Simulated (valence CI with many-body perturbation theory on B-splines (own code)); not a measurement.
**Level structure of Og35+**

Computed by configuration interaction combined with many-body perturbation theory (CI+MBPT): five valence electrons over a frozen Dirac-Fock core [Xe] 4f14 5d10, a basis of 7 s, 7 p, 7 d, 7 f, 4 g, 2 h functions for each j, with the one-electron correlation potential Σ1, the two-electron term Σ2, the three-electron term Σ3, Breit, model QED; selected CI, second order for the rest, scaled by the run's own slope (own B-spline code, finite nucleus).

The last digits are not significant, and no measured levels were compared; by estimate large intervals hold to a few tenths of a per cent, small ones and those within an open d or f shell to about a per cent. Among the levels kept, up to 770 cm⁻¹ of a level comes from second order outside the variational space, and about a tenth of that is noise between levels of different J, which matters for small intervals. The start configuration was taken from a lighter ion of the sequence.

Levels 46 to 90 of 214, with energies above the lowest level, (5f5/2^5) J=5/2. "Leading %" is the weight of the configuration and term that name the level; weights of strongly mixed levels are sums over their largest components and can fall short. In the jj column 3d3/2^4 stands for four electrons in 3d with j = 3/2.

```csv
No.,Configuration,Term,J,E (eV),Leading %,Leading jj,Second component,g
46,5f⁵,⁴G°,5/2,27.318,38,5f5/2^3 5f7/2^2 (93 %),27 % 5f⁵ ⁴F°,0.857
47,5f⁴6s,⁶F,1/2,27.388,64,5f5/2^3 5f7/2 6s (97 %),32 % 5f⁴6s ⁴D,-0.362
48,5f⁴6s,⁶I,7/2,27.617,27,5f5/2^3 5f7/2 6s (92 %),25 % 5f⁴6s ⁴G,0.918
49,5f⁵,⁴D°,7/2,28.129,22,5f5/2^3 5f7/2^2 (91 %),21 % 5f⁵ ⁴F°,1.115
50,5f⁵,⁴G°,5/2,28.149,40,5f5/2^3 5f7/2^2 (94 %),21 % 5f⁵ ⁶P°,1.087
51,5f⁴6s,⁶F,3/2,28.218,34,5f5/2^3 5f7/2 6s (96 %),24 % 5f⁴6s ⁶G,0.778
52,5f⁵,²K°,15/2,28.228,40,5f5/2^3 5f7/2^2 (96 %),23 % 5f⁵ ²L°,1.068
53,5f⁴6s,⁶G,5/2,28.608,39,5f5/2^3 5f7/2 6s (97 %),28 % 5f⁴6s ⁴G,0.894
54,5f⁵,²H°,11/2,28.759,34,5f5/2^3 5f7/2^2 (95 %),23 % 5f⁵ ²I°,0.988
55,5f⁴6s,⁴K,13/2,28.766,35,5f5/2^3 5f7/2 6s (91 %),25 % 5f⁴6s ⁶I,1.014
56,5f⁵,²D°,3/2,28.943,29,5f5/2^3 5f7/2^2 (96 %),17 % 5f⁵ ⁴F°,1.248
57,5f⁵,⁴H°,7/2,28.999,32,5f5/2^3 5f7/2^2 (94 %),28 % 5f⁵ ²G°,0.905
58,5f⁴6s,⁴I,9/2,29.170,42,5f5/2^3 5f7/2 6s (98 %),14 % 5f⁴6s ⁴F,1.009
59,5f⁵,²H°,11/2,29.507,38,5f5/2^3 5f7/2^2 (95 %),25 % 5f⁵ ⁴H°,1.066
60,5f⁴6s,⁴K,15/2,29.508,28,5f5/2^3 5f7/2 6s (95 %),24 % 5f⁴6s ⁴L,1.019
61,5f⁴6s,⁶F,7/2,29.549,32,5f5/2^3 5f7/2 6s (95 %),27 % 5f⁴6s ⁴F,1.273
62,5f⁵,⁴G°,7/2,29.594,27,5f5/2^3 5f7/2^2 (91 %),24 % 5f⁵ ²F°,1.124
63,5f⁵,²G°,9/2,29.631,26,5f5/2^3 5f7/2^2 (90 %),23 % 5f⁵ ⁴F°,1.042
64,5f⁵,²D°,5/2,29.663,37,5f5/2^3 5f7/2^2 (96 %),28 % 5f⁵ ⁴F°,1.190
65,5f⁴6s,⁴K,11/2,29.852,44,5f5/2^3 5f7/2 6s (96 %),28 % 5f⁴6s ⁴I,0.899
66,5f⁵,²I°,13/2,29.856,28,5f5/2^3 5f7/2^2 (95 %),24 % 5f⁵ ²K°,1.047
67,5f⁴6s,⁴P,5/2,29.860,26,5f5/2^3 5f7/2 6s (95 %),19 % 5f⁴6s ⁶S,1.387
68,5f⁴6s,²L,17/2,30.454,29,5f5/2^3 5f7/2 6s (95 %),24 % 5f⁴6s ⁴K,1.069
69,5f⁴6s,²K,13/2,30.936,35,5f5/2^3 5f7/2 6s (95 %),31 % 5f⁴6s ⁴L,0.949
70,5f⁴6s,²G,7/2,30.965,35,5f5/2^3 5f7/2 6s (93 %),15 % 5f⁴6s ⁶G,0.980
71,5f⁴6s,⁴F,3/2,30.973,34,5f5/2^3 5f7/2 6s (96 %),28 % 5f⁴6s ²D,0.597
72,5f⁵,⁴P°,1/2,30.996,49,5f5/2^3 5f7/2^2 (97 %),36 % 5f⁵ ⁴D°,1.400
73,5f⁴6s,²L,15/2,31.133,35,5f5/2^3 5f7/2 6s (97 %),28 % 5f⁴6s ⁴M,0.965
74,5f⁵,⁴F°,3/2,31.298,29,5f5/2^3 5f7/2^2 (89 %),29 % 5f⁵ ⁴D°,1.042
75,5f⁵,⁴I°,9/2,31.597,26,5f5/2^3 5f7/2^2 (81 %),19 % 5f⁵ ²H°,0.972
76,5f⁴6s,⁴G,5/2,31.648,47,5f5/2^3 5f7/2 6s (94 %),23 % 5f⁴6s ²F,0.860
77,5f⁴6s,⁴F,5/2,31.730,28,5f5/2^3 5f7/2 6s (95 %),20 % 5f⁴6s ²F,1.098
78,5f⁵,⁶P°,7/2,31.849,36,5f5/2^3 5f7/2^2 (81 %),20 % 5f⁵ ²G°,1.231
79,5f⁴6s,⁴G,11/2,32.213,25,5f5/2^3 5f7/2 6s (92 %),20 % 5f⁴6s ²H,1.142
80,5f⁵,⁴I°,13/2,32.290,26,5f5/2^3 5f7/2^2 (87 %),20 % 5f⁵ ⁴H°,1.095
81,5f⁴6s,⁴F,3/2,32.307,22,5f5/2^3 5f7/2 6s (96 %),20 % 5f⁴6s ²P,1.165
82,5f⁴6s,⁴I,9/2,32.762,27,5f5/2^3 5f7/2 6s (96 %),19 % 5f⁴6s ²H,0.976
83,5f⁵,²H°,11/2,33.212,25,5f5/2^3 5f7/2^2 (76 %),20 % 5f⁵ ⁴G°,1.099
84,5f⁴6s,⁴F,9/2,33.446,27,5f5/2^3 5f7/2 6s (91 %),18 % 5f⁴6s ²G,1.200
85,5f⁵,⁴K°,17/2,33.457,40,5f5/2^3 5f7/2^2 (90 %),35 % 5f⁵ ²L°,1.075
86,5f⁵,²H°,9/2,33.487,27,5f5/2^3 5f7/2^2 (78 %),16 % 5f⁵ ²G°,1.008
87,5f⁴6s,⁶D,3/2,34.295,51,5f5/2^3 5f7/2 6s (94 %),32 % 5f⁴6s ⁴P,1.708
88,5f⁵,²K°,15/2,34.478,23,5f5/2^3 5f7/2^2 (52 %),20 % 5f⁵ ⁴K°,1.107
89,5f⁴6s,²G,7/2,34.694,31,5f5/2^3 5f7/2 6s (96 %),18 % 5f⁴6s ²F,0.980
90,5f⁵,⁴I°,11/2,35.016,23,5f5/2^2 5f7/2^3 (70 %),23 % 5f⁵ ⁶H°,1.062
```

Where two levels of one J and parity lie close, their mixing, g and order are uncertain.

Cost: the calculation behind this needed 21 min of wall time on one thread of Intel Xeon at 2.3 GHz. The host was shared with other jobs.
